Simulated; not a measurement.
CH₁₀BNSi₂ (`BN([SiH3])[SiH2]C`), charge 0, multiplicity 1.

Q: Give a relaxed structure at PBE0-D4/def2-TZVP. (An estimate is asked.)

A: the program gave:
Z-matrix (Å, degrees):
```
Si
N 1 1.749
H 1 1.487 2 109.5
H 1 1.486 2 110.4 3 118.7
H 1 1.482 2 108.9 3 -120.4
Si 2 1.761 1 119.8 3 -53.0
B 2 1.407 1 122.2 3 126.5
C 6 1.860 2 111.3 1 109.1
H 6 1.490 2 106.2 1 -11.0
H 6 1.485 2 109.1 1 -128.2
H 7 1.203 2 119.2 1 179.6
H 7 1.199 2 120.6 1 -0.5
H 8 1.092 6 110.8 2 -59.2
H 8 1.092 6 110.5 2 61.0
H 8 1.093 6 110.6 2 -179.3
```
This is one stationary point; other conformers may exist.

Wall-clock time of a run on this molecule: PBE0-D4/def2-TZVP vibrational analysis, 90 s. It ran on one NVIDIA H100 GPU, with 2 threads of AMD EPYC 7R13. Shared host and GPU; development build.
